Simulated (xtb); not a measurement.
Here is a job for xtb.
```
$ xtb mol.xyz --gfn 2 --chrg 1 --opt vtight --json

# file mol.xyz
5

Si     1.40381082    -0.95547384     0.08377145
Si    -0.62531464     0.15267864    -0.02059663
H      2.38369457     0.20251598    -0.08319753
H     -1.43095725     1.45572842    -0.05389169
H     -1.74765121    -0.82657152     0.04211375
```

### Question
What does this run give for the HOMO-LUMO gap, total energy at the end of the optimisation?

### Answer

- HOMO-LUMO gap = 1.63 eV
- total energy at the end of the optimisation = -4.5088 Eh
